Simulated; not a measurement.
PBE against PBE0 for ZrF3. Each level is taken at its own relaxed geometries (where no basis is named, def2-TZVP with def2 ECPs; DFT functionals carry a dispersion term only where D3 is named).

The structure compared is the lowest at PBE0 among those that both levels reach and that pass the checks made (modes over 15 cm⁻¹, clear bonding, no singlet with degenerate open orbitals and, where defined, T1 under 0.022 for singlets or 0.03 for open shells and <S²> within 0.1 of the pure value). Its geometry at PBE0:

```xyz
4

Zr     0.0002     0.0003     0.0001
F      1.8806    -0.2424    -0.1586
F     -0.8887    -0.4819     1.6118
F     -0.9920     0.7239    -1.4532
```
Charge 0, spin multiplicity 2.

| quantity | PBE | r2SCAN | B3LYP (VWN5) | PBE0 | PBE − PBE0 |
|---|---|---|---|---|---|
| mean F–Zr bond of the doublet (Å) | 1.914 | 1.907 | 1.915 | 1.903 | +0.012 |
| highest mode of the doublet (cm⁻¹) | 659 | 676 | 666 | 677 | -18 |
| harmonic zero-point energy of the doublet (kcal/mol) | 3.29 | 3.37 | 3.35 | 3.39 | -0.10 |

Open shells are unrestricted. Only some starts were tried; other isomers or loose complexes may lie lower. Multiplicity 4 is left out (unconverged or unlike at the two levels, or too high above the lowest end found). Modes are matched by rank, not by symmetry. The multiplicity alone is fixed; the levels may sit in different spatial states. 

PBE0 is itself an approximate functional, so these are differences between two approximations. Differences are taken before rounding.
Like structures have the same bonds, angles within 12° and torsions within 30°; open shells and d-metal species must also agree within 0.045 Å and 12 % in the top mode, and such a diatomic may not be both longer by over 0.015 Å and stiffer by over 3 % at one level, to screen out the grossest mismatches of electronic state.
Spin–orbit coupling is left out, which matters for heavy atoms.
Bonds are judged by distance (1.2 times the sum of covalent radii, 1.32 for bridging hydrogen, 1.5 where pieces are held stiffly; atoms across a flat four-ring of two O, N, S or halogen bridges, and doubly bridged s-block atoms, are not joined).
